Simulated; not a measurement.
Reactions of `CCCCCC(C)(C)C`.

Gas-phase electronic energies from the program, PBE0-D4/def2-TZVP geometries. CBS: MP2 limit from def2 TZ/QZ plus the TZ coupled-cluster correction, frozen cores. This one scheme is used for every species. Functionals use def2-TZVPP. Each species was taken in one conformer, which may not be the lowest.

```json
{"reaction": "`CCCCCC(C)(C)C` + H₂ → `CCC(C)(C)C` + propane", "PBE-D4 (kJ/mol)": "-63", "MP2/CBS(def2) (kJ/mol)": "-56"}
{"reaction": "`CCCCCC(C)(C)C` + H₂ → `CC(C)C` + `CCCCC`", "PBE-D4 (kJ/mol)": "-59", "MP2/CBS(def2) (kJ/mol)": "-45"}
{"reaction": "`CCCCCC(C)(C)C` + ethanol → `CCCOCC` + `CCC(C)(C)C`", "PBE-D4 (kJ/mol)": "24", "MP2/CBS(def2) (kJ/mol)": "34"}
{"reaction": "`CCCCCC(C)(C)C` + CH₄ → `CCCCC` + `CC(C)(C)C`", "PBE-D4 (kJ/mol)": "2", "MP2/CBS(def2) (kJ/mol)": "6"}
```

(1) Give the CCSD(T)/CBS values in the same order. (Estimate.)

Largest T1 diagnostic: 0.010, for `CCCOCC`.

## Answers

(1) The program gave: -61, -53, 30, 4 kJ/mol.

Wall-clock times of runs on species here: PBE0-D4/def2-TZVP vibrational analysis (5 runs), 0.15 s to 1.7 min each. They ran on 2 to 4 threads of Intel Xeon 6975P-C (where recorded). Some shared hosts; development build.
